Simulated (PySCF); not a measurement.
## Correlation energy of Fm (fermium, neutral)

[Rn] 5f12 7s1 7p1, one real determinant (an excited configuration). Calculation: PySCF 2.14, in cc-pVDZ-X2C; scalar relativity by spin-free X2C-1e. Frozen: [Xe] 4f14 5d10; 22 electrons correlated.

MP2 pair energies summed by pair of shells (mhartree):

```
 pair   energy  share (%)
5f-5f  -361.73       42.3
5f-6p  -283.39       33.1
6p-6p   -96.60       11.3
5f-6s   -50.30        5.9
6s-6p   -22.19        2.6
6p-7s   -13.57        1.6
5f-7s   -12.19        1.4
6p-7p    -4.53        0.5
5f-7p    -4.10        0.5
6s-6s    -3.99        0.5
7s-7p    -1.65        0.2
6s-7s    -0.63        0.1
6s-7p    -0.23        0.0
```

Total MP2 correlation energy: -855.11 mhartree.

Same-spin part -325.55 and opposite-spin part -529.55 mhartree; SCS-MP2 scales them by 1/3 and 6/5 to -743.98 mhartree.

The basis was made for the ground configuration and has no added diffuse functions, which can raise the energy of the promoted electron.

The reference is one real determinant that mixes LS terms of this configuration.
